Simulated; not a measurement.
Consider the cleavage of the Sn–Al bond: `[CH3][SnH2][AlH][F]` + `CCO` → `CC[O][SnH2][CH3]` + `[F][AlH2]`.

Computed with an electronic-structure code on PBE0-D4/def2-TZVP structures; ΔE is electronic, products minus reactants. CCSD(T)/CBS adds triple-zeta CCSD(T) − MP2 to the extrapolated MP2 energy (def2 sets, frozen cores). This one scheme is used for every species. Elements past krypton have def2 core potentials. For Sn outer-core shells are correlated without core-valence functions, which leaves a few kJ/mol of doubt a bond. Each species was taken in one conformer, which may not be the lowest.

```csv
species,MP2/def2-TZVPP energy (Eh)
`[CH3][SnH2][AlH][F]`,-597.04722
`CCO`,-154.74878
`CC[O][SnH2][CH3]`,-408.81665
`[F][AlH2]`,-342.97452
```

Q: Work out ΔE.

A: ΔE = (-408.81665) + (-342.97452) − (-597.04722) − (-154.74878) = 0.00483 Eh = +3.0 kcal/mol. CCSD(T)/CBS gives +3.6 kcal/mol.

Largest T1 diagnostic among the species: 0.013.

The D4 term adds −1.1 kcal/mol with B3LYP and −0.6 kcal/mol with PBE0; it sums over pairs of atoms, weighted by their polarisabilities, and B3LYP, whose exchange is more repulsive, gets the larger term.

B3LYP here is the variant with VWN-RPA as its local correlation; programs differ in this.

Wall-clock times of runs on species here: PBE0-D4/def2-TZVP vibrational analysis (3 runs), 3 to 82 s each. They ran on 2 to 4 threads of Arm Neoverse V2 or Intel Xeon Platinum 8488C (where recorded). Some shared hosts; development build.
